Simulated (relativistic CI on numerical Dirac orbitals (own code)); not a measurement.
Radial Dirac CI calculation of Cm⁴⁶⁺: levels, rates and radial parameters.

Command:

```sh
python run_levels.py task.json out
```

Input:

```
atom Cm  Z=96  charge=46  electrons=50
nucleus A=247  rms_radius_fm=5.8153
hamiltonian dirac-coulomb  breit=on  qed=on  c_scale=1
orbitals kli  potential=per-configuration
slater_scale 1
correlation none
mixing on
configurations
  [Kr] 4d10 4f4
  [Kr] 4d9 4f5
  [Kr] 4d10 4f3 5s
  [Ar] 3d10 4s2 4p5 4d10 4f5
  [Kr] 4d10 4f3 5p
  [Kr] 4d10 4f2 5s2
  [Ar] 3d10 4s2 4p4 4d10 4f6
  [Ar] 3d10 4s 4p6 4d10 4f5
  [Kr] 4d10 4f2 5s 5p
  [Kr] 4d10 4f3 5d
  [Kr] 4d9 4f4 5s
  [Kr] 4d10 4f2 5p2
  [Kr] 4d9 4f3 5s2
  [Kr] 4d10 4f2 5p 5d
  [Kr] 4d10 4f3 5g
  [Kr] 4d10 4f3 6s
  [Ar] 3d10 4s2 4p5 4d10 4f4 5s
  [Kr] 4d10 4f3 6d
  [Kr] 4d10 4f3 6g
  [Kr] 4d10 4f3 7s
end
```

Hardware: one thread of Neoverse-V1, on a shared host. Rates were computed among at most 200 levels.

Question: How large is the problem, and how long does it take?

Answer: 14716 determinants at the lowest M give 14716 levels; 152 SCF iterations in all; about 35 s of CPU and 0.71 GiB at the peak.
